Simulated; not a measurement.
All-electron atom: Mc0.3+ in [Rn] 5f14 6d10 7s1.7 7p3 (fractional occupations, a model configuration). All-electron calculation, Dirac Kohn-Sham, BLYP, spin-unpolarised, spherical densities, finite nucleus; open shells are shared between the two j in proportion to 2j + 1; Fermi nuclear charge, rms radius 6.1 fm (estimated from 0.836 A^(1/3) + 0.57 fm). Program: a radial shooting solver on a logarithmic mesh with Libxc functionals.

Normalised radial functions P(r) = r R(r) (large component), r in bohr:

```
   r/bohr * 6p3/2, o 6d5/2, + 7s1/2 (the largest magnitude, 1.14, reaches the edge; | marks zero, & curves that meet)
0.0007114                             &+
  0.00115                             & +
 0.001873                             & +
 0.003027                             o*+
 0.004931                             o*+
 0.007969                             o+*
  0.01298                            +o   *
  0.02115                          +  |o    *
  0.03418                           + |  o*
  0.05568                          *  |  +  o
  0.08998                     *       |  +o
   0.1466                        o+   |   *
   0.2369                       o     +       *
   0.3859               *             |     +  o
   0.6286                    +        | * o
    1.016          o                  +                          *
    1.655          o                  |             *    +
    2.675                      o      | *          +
    4.357                            o*  +
    7.041                             &
    11.47                             &
```

6p3/2: eigenvalue -76.680 eV, 4 radial nodes at r = 0.0469, 0.130, 0.288, 0.612 bohr, <r> = 1.14 bohr, 90 % of the charge inside 1.61 bohr. 6d5/2: eigenvalue -21.797 eV, 3 radial nodes at r = 0.117, 0.295, 0.684 bohr, <r> = 1.52 bohr, 90 % of the charge inside 2.25 bohr. 7s1/2: eigenvalue -20.431 eV, 6 radial nodes at r = 0.00945, 0.0423, 0.111, 0.239, 0.482, 1.02 bohr, <r> = 2.06 bohr, 90 % of the charge inside 2.96 bohr.

Run time: the calculation behind this took 0.23 s of wall time on one thread (processor not recorded).
